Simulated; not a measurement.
Reactions of C4H8Ge (`C=[CH][GeH2][CH]=C`).

Isolated molecules relaxed with PBE0-D4/def2-TZVP; ΔE leaves out vibrations. CCSD(T)/CBS adds triple-zeta CCSD(T) − MP2 to the extrapolated MP2 energy (def2 sets, frozen cores). This one scheme is used for every species, atoms too. Functionals use def2-TZVPP. No spin–orbit coupling; open shells (•) take unrestricted orbitals. Spin–orbit coupling would lower the free atoms: a little for C; clearly for Ge. Bonds to Ge are less sure, by a few kJ/mol each and by 10 to 20 or more in all where they break to atoms, as the def2 sets lack core-valence functions. Scalar relativity is left out up to krypton. Each species was taken in one conformer, which may not be the lowest.

```csv
reaction,HF/CBS(def2) (kcal/mol),ωB97X-V (kcal/mol),PBE-D4 (kcal/mol),CCSD(T)/CBS(def2) (kcal/mol)
`C=[CH][GeH2][CH]=C` + H₂O → `C=[CH][GeH2][OH]` + ethylene,-15.3,-11.0,-8.8,-8.7
`C=[CH][GeH2][CH]=C` + SiH₄ → `C=[CH][GeH2][SiH3]` + ethylene,-6.8,-7.1,-9.4,-7.1
`C=[CH][GeH2][CH]=C` + `C=CCS` → `C=CCSC=C` + `C=[CH][GeH3]`,3.2,1.7,-0.7,2.5
`C=[CH][GeH2][CH]=C` → `C=CC=C` + `[GeH2]`,25.5,35.7,31.6,35.6
`C=[CH][GeH2][CH]=C` + `[F][GeH]([F])[F]` → `C=[CH][Ge]([F])([F])[F]` + `C=[CH][GeH3]`,-6.2,-5.1,-4.7,-4.8
`C=[CH][GeH2][CH]=C` + H₂ → ethylene + `C=[CH][GeH3]`,-15.3,-8.9,-7.6,-7.6
`C=[CH][GeH2][CH]=C` + fluoromethane → `C=[CH][GeH2][CH2]F` + ethylene,2.8,2.8,2.6,3.6
`C=[CH][GeH2][CH]=C` → 4 C• + Ge• + 8 H•,885.9,1189.1,1209.6,1189.8
`C=[CH][GeH2][CH]=C` + `BN[SiH3]` → `BN([SiH3])C=C` + `C=[CH][GeH3]`,7.1,5.9,4.3,7.1
```

Largest T1 diagnostic: 0.013, for `BN([SiH3])C=C`.

Wall-clock times of runs on species here (2 to 14 atoms): PBE-D4/def2-TZVPP single point (18 runs), 0.1 to 4.9 s each on 2 to 4 threads, plus one NVIDIA H100 GPU for 2 of the runs; PBE0-D4/def2-TZVP vibrational analysis (13 runs), 0.15 s to 2.1 min each on 2 to 4 threads, plus one NVIDIA H100 GPU for one of the runs. They ran on various AMD EPYC, Arm Neoverse and Intel Xeon processors (where recorded). Some hosts and some GPUs were shared, and the program was a development build.
